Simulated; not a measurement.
All-electron atom: the actinium ion Ac2+ in [Rn] 7s(up 0.625, down 0.375) (fractional occupations, a model configuration). Calculated with a radial shooting solver on a logarithmic mesh with Libxc functionals: scalar-relativistic Kohn-Sham, PBE, spin-polarised, spherical densities, finite nucleus; Fermi nuclear charge, rms radius 5.6697 fm.

X-ray form factor f0, the Fourier transform of the density (f0(0) = 87):

sin(theta)/lambda (1/angstrom),f0 (electrons)
0.05,85.801
0.1,82.708
0.15,78.685
0.2,74.425
0.25,70.266
0.3,66.364
0.4,59.486
0.5,53.641
0.6,48.539
0.8,40.177
1,33.849
1.25,27.735
1.5,22.939
2,16.783

The run behind this needed 0.33 s on one thread (processor not recorded).
